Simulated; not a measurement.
All-electron atom: Ca+ in [Ar] 3d1 (not the ground configuration). Calculated with a radial shooting solver on a logarithmic mesh with Libxc functionals: scalar-relativistic Kohn-Sham, exchange-only LDA, spin-unpolarised, spherical densities, finite nucleus; Fermi nuclear charge, rms radius 3.4776 fm.

Radial electron density D(r) = 4 pi r^2 rho(r):

```
   r/bohr * D(r) (the largest magnitude, 24.5, reaches the edge; | marks zero)
 0.002887 |*
 0.003334 | *
  0.00382 | *
 0.004412 |  *
 0.005054 |  *
 0.005791 |   *
 0.006688 |    *
 0.007662 |      *
 0.008849 |        *
  0.01014 |          *
  0.01171 |            *
  0.01341 |               *
  0.01537 |                   *
  0.01775 |                       *
  0.02033 |                           *
  0.02348 |                                *
   0.0269 |                                     *
  0.03082 |                                         *
   0.0356 |                                              *
  0.04078 |                                                 *
   0.0471 |                                                   *
  0.05396 |                                                    *
  0.06182 |                                                   *
   0.0714 |                                                *
   0.0818 |                                             *
  0.09447 |                                         *
   0.1082 |                                      *
    0.125 |                                     *
   0.1432 |                                       *
   0.1641 |                                          *
   0.1895 |                                               *
   0.2171 |                                                    *
   0.2507 |                                                      *
   0.2872 |                                                    *
   0.3291 |                                               *
     0.38 |                                      *
   0.4354 |                            *
   0.5028 |                    *
   0.5761 |              *
   0.6653 |             *
   0.7622 |              *
   0.8733 |               *
    1.009 |                *
    1.155 |                *
    1.334 |             *
    1.529 |          *
    1.752 |      *
    2.023 |   *
    2.318 | *
    2.676 |*
    3.066 |*
    3.513 *
    4.057 *
    4.648 *
    5.368 *
     6.15 *
    7.103 *
    8.138 *
    9.323 *
    10.77 *
```

D(r) has 3 maxima, at r = 0.0531, 0.255, 1.02 bohr, and minima at 0.123, 0.665 bohr, inside which lie 2.15, 10.38 electrons.

The run behind this took 0.08 s of wall time on one thread (processor not recorded).
